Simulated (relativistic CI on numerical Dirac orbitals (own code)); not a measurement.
# Inner-shell lines of Pt63+

Calculated at this level of theory: Dirac-Coulomb-Breit CI, KLI orbitals optimised for each configuration, model QED, unscaled Slater integrals (own radial code, finite nucleus).

Configurations in the expansion (outside the closed core 1s2 2s2): 2p⁶3s²3p³, 2p⁵3s²3p³3d, 2p⁵3s²3p³4s, 2p⁵3s²3p³4d, 2p⁶3s3p⁴, 2p⁵3s3p⁴4s. Levels of other configurations are missing.

The table holds the strongest lines. The upper levels have an inner-shell vacancy. Auger decay, open to those above the ionisation limit, is not computed, and radiative decays to configurations outside the model are missing too. Absolute energies can be off by a few tenths of a per cent, so close lines can change order. LS names give the leading component, which can be well under half, for lower levels too. Brackets number the levels in order of energy.

```
   λ (Å)                    Upper                 Lower   A (s⁻¹)  gA (s⁻¹)
 1.23848   2p⁵3s²3p³3d ⁴F7/2 [93]  2p⁶3s²3p³ ²D°5/2 [3]  4.61e+14  3.69e+15
  1.2379   2p⁵3s²3p³3d ²D5/2 [35]  2p⁶3s²3p³ ²P°3/2 [1]  7.81e+14  4.68e+15
 1.23756   2p⁵3s²3p³3d ⁴P5/2 [90]  2p⁶3s²3p³ ⁴S°3/2 [2]  1.12e+15  6.70e+15
 1.23593  2p⁵3s²3p³3d ²D5/2 [139]  2p⁶3s²3p³ ²P°3/2 [8]  2.15e+15  1.29e+16
 1.23551   2p⁵3s²3p³3d ²D5/2 [37]  2p⁶3s²3p³ ²P°3/2 [1]  2.10e+15  1.26e+16
 1.23545  2p⁵3s²3p³3d ²F7/2 [105]  2p⁶3s²3p³ ²D°5/2 [3]  1.52e+15  1.22e+16
 1.23508   2p⁵3s²3p³3d ²P3/2 [38]  2p⁶3s²3p³ ²P°3/2 [1]  3.07e+15  1.23e+16
 1.23501  2p⁵3s²3p³3d ²P1/2 [112]  2p⁶3s²3p³ ²P°1/2 [4]  3.21e+15  6.42e+15
 1.23491  2p⁵3s²3p³3d ⁴P5/2 [102]  2p⁶3s²3p³ ⁴S°3/2 [2]  1.17e+15  6.99e+15
 1.23472  2p⁵3s²3p³3d ²D3/2 [113]  2p⁶3s²3p³ ²P°1/2 [4]  2.97e+15  1.19e+16
 1.23447   2p⁵3s²3p³3d ²P1/2 [39]  2p⁶3s²3p³ ²P°3/2 [1]  3.00e+15  6.00e+15
 1.23423  2p⁵3s²3p³3d ²D5/2 [109]  2p⁶3s²3p³ ²D°5/2 [3]  1.78e+15  1.07e+16
 1.23406  2p⁵3s²3p³3d ²D5/2 [110]  2p⁶3s²3p³ ²D°5/2 [3]  1.07e+15  6.40e+15
 1.23389  2p⁵3s²3p³3d ⁴P3/2 [104]  2p⁶3s²3p³ ⁴S°3/2 [2]  2.60e+15  1.04e+16
 1.23383  2p⁵3s²3p³3d ²P3/2 [140]  2p⁶3s²3p³ ²P°3/2 [8]  3.24e+15  1.30e+16
  1.2338  2p⁵3s²3p³3d ²P3/2 [111]  2p⁶3s²3p³ ²D°5/2 [3]  2.87e+15  1.15e+16
 1.23344  2p⁵3s²3p³3d ⁴P1/2 [107]  2p⁶3s²3p³ ⁴S°3/2 [2]  2.91e+15  5.82e+15
 1.23253  2p⁵3s²3p³3d ²P1/2 [143]  2p⁶3s²3p³ ²P°3/2 [8]  2.55e+15  5.09e+15
 1.23215  2p⁵3s²3p³3d ²D5/2 [144]  2p⁶3s²3p³ ²P°3/2 [8]  1.09e+15  6.54e+15
 1.23182  2p⁵3s²3p³3d ²F7/2 [115]  2p⁶3s²3p³ ²D°5/2 [3]  8.59e+14  6.87e+15
 1.06393  2p⁵3s²3p³3d ²F7/2 [169]  2p⁶3s²3p³ ²D°5/2 [3]  1.48e+15  1.19e+16
 1.06375  2p⁵3s²3p³3d ⁴P3/2 [167]  2p⁶3s²3p³ ⁴S°3/2 [2]  1.61e+15  6.44e+15
 1.06354  2p⁵3s²3p³3d ²D3/2 [149]  2p⁶3s²3p³ ²P°3/2 [1]  1.93e+15  7.70e+15
 1.06328  2p⁵3s²3p³3d ²F5/2 [168]  2p⁶3s²3p³ ⁴S°3/2 [2]  9.44e+14  5.66e+15
 1.06317  2p⁵3s²3p³3d ²D5/2 [150]  2p⁶3s²3p³ ²P°3/2 [1]  1.99e+15  1.19e+16
 1.06293  2p⁵3s²3p³3d ⁴P1/2 [151]  2p⁶3s²3p³ ²P°3/2 [1]  2.04e+15  4.09e+15
 1.06285  2p⁵3s²3p³3d ⁴P1/2 [212]  2p⁶3s²3p³ ²P°3/2 [8]  1.94e+15  3.87e+15
 1.06225  2p⁵3s²3p³3d ²D5/2 [171]  2p⁶3s²3p³ ²D°5/2 [3]  9.17e+14  5.50e+15
  1.0619  2p⁵3s²3p³3d ²D5/2 [213]  2p⁶3s²3p³ ²P°3/2 [8]  2.00e+15  1.20e+16
 1.06175  2p⁵3s²3p³3d ²D3/2 [214]  2p⁶3s²3p³ ²P°3/2 [8]  1.97e+15  7.88e+15
 1.06166  2p⁵3s²3p³3d ²P1/2 [177]  2p⁶3s²3p³ ²P°1/2 [4]  1.78e+15  3.55e+15
 1.06105  2p⁵3s²3p³3d ²D5/2 [171]  2p⁶3s²3p³ ⁴S°3/2 [2]  9.35e+14  5.61e+15
  1.0607  2p⁵3s²3p³3d ²F7/2 [176]  2p⁶3s²3p³ ²D°5/2 [3]  5.32e+14  4.26e+15
0.955723  2p⁵3s²3p³4d ²F7/2 [343]  2p⁶3s²3p³ ²D°5/2 [3]  5.75e+14  4.60e+15
0.843898  2p⁵3s²3p³4d ²D5/2 [439]  2p⁶3s²3p³ ²P°3/2 [1]  7.15e+14  4.29e+15
```

Time and hardware: the calculation behind this took 1.7 s on one thread (processor not recorded).
